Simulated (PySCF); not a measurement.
CH11N3Si2, SMILES NC[Si@@H]([SiH2]N)N.

Geometry optimised at ωB97X-D3(BJ)/def2-SVP. The structure was generated by enumeration; whether it is a known compound was not checked. Other conformers were not sampled.

Two levels are set side by side: TDA-PBE/def2-SVPD (PySCF) and TDA-LC-ωPBE/def2-SVPD (PySCF). Vertical, same geometry. The lowest singlet is HOMO→LUMO 100 % with PBE and HOMO→LUMO 60 %, HOMO−1→LUMO 20 % with the other functional; states are paired by order. Differences are taken from unrounded values.

| quantity | TDA-PBE |
|---|---|
| lowest singlet excitation (eV) | 4.37 |
| lowest triplet excitation (TDA) (eV) | 4.26 |

Q: These are the TDA-PBE values. What does TDA-LC-ωPBE give? (The exact figures need the calculation; the answer reports its results.)

A: 
```
quantity                              TDA-LC-ωPBE  TDA-PBE minus TDA-LC-ωPBE
------------------------------------  -----------  -------------------------
lowest singlet excitation (eV)               6.26                      -1.90
lowest triplet excitation (TDA) (eV)         5.69                      -1.44
```

A lower first singlet is the usual sign of a functional without exact exchange. Differences between two approximate levels are no errors against the true value.

Rough cost on one machine, each run with all the roots and properties that it gave: TDA-LC-ωPBE against TDA-PBE about 4 times.
